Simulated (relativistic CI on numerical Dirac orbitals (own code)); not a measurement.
## The 95-electron sequence from Am to Lr8+

These numbers are calculated, not measured: Dirac-Coulomb-Breit CI, KLI orbitals optimised for each configuration, a model potential for QED, valence Slater integrals scaled by 0.9, P86 correlation energy added to each configuration (own radial code, finite nucleus).

Configuration list (outside the closed core [Xe] 4f14 5d10 6p6): 5f⁹6s², 5f¹¹, 5f¹⁰6s, 5f¹⁰7s, 5f⁹7s². The list is cut by size and lacks configurations that can hold low levels.

Energies above each ion's lowest level, in cm⁻¹. Levels are followed by their leading LS label, which can pass from one level to another where the coupling changes.

| Ion | 5f⁹6s² ⁶H°15/2 | 5f⁹6s² ⁶H°13/2 | 5f⁹6s² ⁶F°11/2 | 5f⁹6s² ⁶H°9/2 | 5f⁹6s² ⁶F°7/2 |
| --- | --- | --- | --- | --- | --- |
| Am | 0.0 | 3186.4 | 5825.9 | 5878.5 | 7072.6 |
| Cm+ | 0.0 | 4987.5 | 5850.6 | 9040.0 | 10050.6 |
| Bk2+ | 0.0 | 6321.6 | 6953.9 | 11200.2 | 12261.2 |
| Cf3+ | 0.0 | 7753.3 | 7900.8 | 13341.5 | 14355.1 |
| Es4+ | 0.0 | 9318.6 | 8764.9 | 15551.4 | 16464.8 |
| Fm5+ | 0.0 | 11034.0 | 9571.7 | 17863.3 | 18638.3 |
| Md6+ | 0.0 | 12909.9 | 10334.1 | 20296.8 | 20892.4 |
| No7+ | 0.0 | 14954.5 | 20821.8 | 22866.4 | 23217.6 |
| Lr8+ | 0.0 | 17174.6 | 23402.9 | 25584.2 | 25564.7 |

The lowest level keeps the configuration 5f⁹6s² and J = 15/2 throughout.

Between Z = 100 and 103 the energy of 5f⁹6s² ⁶H°13/2 follows a local power law Z^15.0. For orientation: electrostatic splittings inside a shell grow about linearly with the screened charge, excitations that change n as its square, and fine structure as its fourth power; written in Z itself the exponents are larger, since the screened charge grows faster in proportion.

For Am NIST ASD gives another ground level, 5f7 7s2 8S°7/2.

For Cm+ NIST ASD gives another ground level, 5f7 7s2 8S°7/2.

The members near neutrality are the least accurate: they can be off by several eV, miss lower levels of configurations outside the list, or start from a wrong lowest level.

Timing: 9 timed runs behind this took 0.95 to 2 s of wall time each (median 1 s), on one thread (processor not recorded).
